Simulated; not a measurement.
No82+, 20 electrons, occupied as [Ar] 3d2.

Method: non-relativistic Kohn-Sham, LB94 model potential, spin-polarised, spherical densities, point nucleus; open shells are filled with parallel spins first (spin-orbit coupling, left out, can overturn this in heavy ions); relativity is left out, which matters for an element this heavy; computed with a radial shooting solver on a logarithmic mesh with Libxc functionals.

Energy parts (hartree):
kinetic: 24501.6158
electron-nucleus: -51012.7375
Hartree: 2263.8554
(The LB94 potential has no energy functional, so no total or exchange-correlation energy is given.)

Orbitals (lengths in bohr, moments of r in powers of bohr; r(max) is where P^2 peaks):
orbital  occ.  eigenvalue (hartree)    r(max)      <r>      <r^2>
1s up       1             -4846.854  0.009839  0.01480  0.0002926
1s down     1             -4846.878  0.009839  0.01480  0.0002926
2s up       1             -1068.272   0.05287  0.06122   0.004380
2s down     1             -1068.188   0.05286  0.06119   0.004376
2p up       3             -1047.337   0.04085  0.05154   0.003203
2p down     3             -1047.340   0.04085  0.05152   0.003200
3s up       1             -436.6715    0.1377   0.1443    0.02364
3s down     1             -435.9743    0.1377   0.1444    0.02367
3p up       3             -427.8803    0.1281   0.1356    0.02117
3p down     3             -427.1222    0.1282   0.1357    0.02120
3d up       2             -413.7606   0.09810   0.1158    0.01542
3d down     0             -413.0351   0.09799   0.1158    0.01543
4s up       0             -236.6847    0.2683   0.2643    0.07850
4s down     0             -236.4394    0.2685   0.2645    0.07862
4p up       0             -232.7948    0.2607   0.2569    0.07478
4p down     0             -232.5457    0.2610   0.2571    0.07489

The highest occupied level is 3d up at -11259.0 eV. For comparison, the ionisation energy in NIST's Atomic Spectra Database is 11630 eV (theoretical). In exact Kohn-Sham theory the highest level is minus the ionisation energy, but local and semilocal functionals leave it too shallow, through self-interaction and a potential that decays too fast; potentials with the right tail come closer. Spin moment in Bohr magnetons: 2.

Run time: the run behind this needed 0.11 s of wall time on one thread (processor not recorded).
